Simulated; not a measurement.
Coupled-cluster diagnostics for (Me)3Zr-O-SiH3 (C₃H₁₂OSiZr).

Geometry of the singlet (PBE0-D4/def2-SVP):

Cartesian coordinates in Å:
```
Zr 0.2558 -0.0733 -0.2825
C -0.4401 -1.8688 -1.3869
C 0.4464 1.5954 -1.7320
C 2.2616 -0.5312 0.5489
O -0.9908 0.3659 1.1334
Si -2.0656 0.7413 2.3436
H -0.7738 -2.6842 -0.7199
H 0.3844 -2.2670 -2.0094
H -1.2804 -1.6319 -2.0662
H 1.3978 2.1398 -1.5807
H -0.3712 2.3361 -1.6842
H 0.4638 1.1868 -2.7614
H 3.0469 -0.2554 -0.1808
H 2.4887 -0.0063 1.4937
H 2.3605 -1.6164 0.7419
H -2.2022 -0.4152 3.2798
H -1.5784 1.9304 3.1056
H -3.4036 1.0539 1.7569
```

In the def2 sets Zr takes a core potential; there is no spin–orbit coupling. Correlated methods freeze 9 core orbitals; core or outer-core shells of Zr are correlated, in sets that lack core-valence functions.

(1) Estimate the CCSD(T) correlation energy, the shares of MP2 and (T), T1 and the reference's ⟨S²⟩ for: charge 0, singlet, own geometry in def2-SVP; and the rough time on 4 threads of Arm Neoverse V2 on a shared host.

Answers

(1) 
| state | basis | correlation (eV) | MP2 share (%) | (T) share (%) | T1 | ⟨S²⟩ (pure) | wall time |
| --- | --- | --- | --- | --- | --- | --- | --- |
| charge 0, singlet, own geometry | def2-SVP | -29.518 | 90.3 | 3.0 | 0.015 | 0.00 (0.00) | 61 s |
Customary marks for T1 are 0.02 (closed shells), 0.045 (open shells) and about 0.05 (3d metals). T1 stays under 0.02 throughout.
